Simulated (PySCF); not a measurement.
Lewis adducts of Ga(CH3)3. All species are isolated molecules in the gas phase. One relaxed conformer stands for each flexible species; it need not be the lowest. Strings in code marks are SMILES.

These are PBE-D3(BJ)/def2-TZVP // PBE0-D3(BJ)/def2-SVP (PySCF) values and carry that method's errors. All candidates: neutral, multiplicity 1. Excitations are Tamm–Dancoff values on a coarser integration grid. The basis has no diffuse functions, so Rydberg states are missing or too high.

* **T1 excitation (TDA)**: 4.55 eV
* **LUMO**: -1.28 eV
* **S1 excitation (TDA)**: 4.57 eV

Problem. Identify which member has these values.
(A) [Ga(CH3)3(H2S)]
(B) [Ga(CH3)3(H2O)]
(C) [Ga(CH3)3(NH3)]
(D) [Ga(CH3)3(N(CH3)3)]

Solution. A, [Ga(CH3)3(H2S)]. The others give [Ga(CH3)3(NH3)]: 4.63 eV, -0.83 eV, 4.70 eV; [Ga(CH3)3(H2O)]: 4.63 eV, -1.05 eV, 4.71 eV; [Ga(CH3)3(N(CH3)3)]: 5.34 eV, -0.15 eV, 5.42 eV
